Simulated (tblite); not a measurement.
C3H6ClFO3S.
SMILES with atom numbers: `[CH3:1][O:2][CH2:3][C@H:4]([F:5])[S:6](=[O:7])(=[O:8])[Cl:9]` (hydrogens: H10, H11, H12 on C1; H13, H14 on C3; H15 on C4)

Structure used (GFN2-xTB), in Å, numbered top down from 1:
```
atom  x, y, z in Å
C1     1.8051   -0.1497    0.7950
O2     1.6058   -0.0411   -0.6048
C3     0.4688    0.6580   -0.9966
C4    -0.7949   -0.1985   -1.0049
F5    -1.7684    0.3967   -1.7316
S6    -1.4777   -0.3180    0.7080
O7    -1.0690   -1.5478    1.3059
O8    -1.2334    0.8991    1.4085
Cl9   -3.4684   -0.4547    0.3980
H10    1.0762   -0.8152    1.2609
H11    2.8049   -0.5621    0.9143
H12    1.7541    0.8327    1.2735
H13    0.2823    1.5351   -0.3602
H14    0.6490    0.9917   -2.0260
H15   -0.6389   -1.2182   -1.3620
```

Level: GFN2-xTB in tblite, geometry and Hessian alike; calculated harmonic values, unscaled, isolated species. The method is semi-empirical: single wavenumbers can be off by several per cent or more. One conformer, not necessarily the lowest.

Harmonic wavenumbers (cm⁻¹): 38.1, 57.6, 112.9, 134.2, 185.0, 202.5, 219.0, 276.9, 305.5, 336.6, 356.6, 405.2, 470.2, 505.5, 526.5, 678.1, 923.0, 965.9, 1016.0, 1080.0, 1099.9, 1113.9, 1127.4, 1148.5, 1175.4, 1224.8, 1255.4, 1290.4, 1327.4, 1406.1, 1426.7, 1461.5, 1474.7, 2898.1, 2937.6, 2951.2, 2971.1, 2998.3, 3034.9.

A = 2051, B = 905.1, C = 731.3 MHz; mass 175.971 u (most abundant isotopes); point group C1, symmetry number 1.

Task: Zero-point energy?

Result: ½Σν̃ = 21559 cm⁻¹ = 257.91 kJ/mol.

Task: Entropy at 298.15 K, 1 bar (ideal gas, RRHO, classical rotation)?

Result: Translation 173.34, rotation 124.89, vibration 132.87: S = 431.1 J/(mol K).

Task: And Cp and H(298.15 K) − H(0)?

Result: Cp = 157.82 J/(mol K), of which vibrations give 124.56 (their classical limit is 39 R = 324.3); H(298.15 K) − H(0) = 30.30 kJ/mol without the zero-point energy, 20.38 from vibrations.

Task: What must be added to the electronic energy to get the Gibbs energy at 298.15 K and 1 bar?

Result: ZPE + [H(298.15 K) − H(0)] − T·S = 257.91 + 30.30 − 128.53 = 159.68 kJ/mol.

Task: Blend soft modes into free rotors: weight 1/[1 + (100 cm⁻¹/ν̃)⁴] for the oscillator and the rest for a rotor with moment μB/(μ + B), μ = h/(8π²ν), B = 10⁻⁴⁴ kg m². What vibrational entropy results?

Result: 121.29 J/(mol K) in place of 132.87, which changes −T·S at 298.15 K by +3.45 kJ/mol.

Hindered rotation and anharmonicity are outside this model. Other conformers, if any are populated, would add a mixing term that is left out. The structure is chiral; the term R ln 2 for an equal mix with its mirror image is left out.

The run took 0.5 s of wall time on one thread of an Arm Neoverse V2 (shared host). The figure is for the frequency step alone.
